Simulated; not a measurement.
Starting geometry of a relaxation: CH6Cl2Si2 (intended: SMILES [SiH3][SiH2]C(Cl)Cl), bond Si1-Si2 stretched by 0.9 A.

```xyz
11

Si    -2.2149    -0.2733     0.5074
Si     0.5283    -0.1801    -1.0101
C      1.8976     0.3897     0.1287
Cl     1.5374     2.0220     0.7367
Cl     2.0520    -0.7356     1.4976
H     -2.1136    -1.2078     1.6380
H     -3.2689    -0.7241    -0.4133
H     -2.5387     1.0702     1.0095
H      0.4218     0.7502    -2.1437
H      0.8461    -1.5234    -1.5163
H      2.8529     0.4125    -0.4346
```
Charge 0, spin multiplicity 1.

Calculation: PBE0/def2-TZVP, restricted.

After 8 energy evaluations the energy has fallen by 147.7 kJ/mol and the intended bonds are there. Against the start: Newly counted as bonds: Si1–Si2 (3.14 → 2.34 Å). The end point (Cs): minimum.

Final geometry:
Bond lengths (Å): Si1–Si2 2.342, Si1–H6 1.485, Si1–H7 1.488, Si1–H8 1.485, Si2–C3 1.906, Si2–H9 1.488, Si2–H10 1.488, C3–Cl4 1.777, C3–Cl5 1.777, C3–H11 1.088; angles (°): Si2–Si1–H6 110.8, Si2–Si1–H7 107.4, Si2–Si1–H8 110.8, H6–Si1–H7 109.0, H6–Si1–H8 109.8, H7–Si1–H8 109.0, Si1–Si2–C3 111.6, Si1–Si2–H9 111.3, Si1–Si2–H10 111.3, C3–Si2–H9 106.8, C3–Si2–H10 106.8, H9–Si2–H10 108.9, Si2–C3–Cl4 110.0, Si2–C3–Cl5 110.0, Si2–C3–H11 112.7, Cl4–C3–Cl5 111.5, Cl4–C3–H11 106.3, Cl5–C3–H11 106.3.

Bonds are judged by distance (1.2 times the sum of covalent radii, 1.32 for bridging hydrogen, 1.5 where pieces are held stiffly; atoms across a flat four-ring of two O, N, S or halogen bridges, and doubly bridged s-block atoms, are not joined).
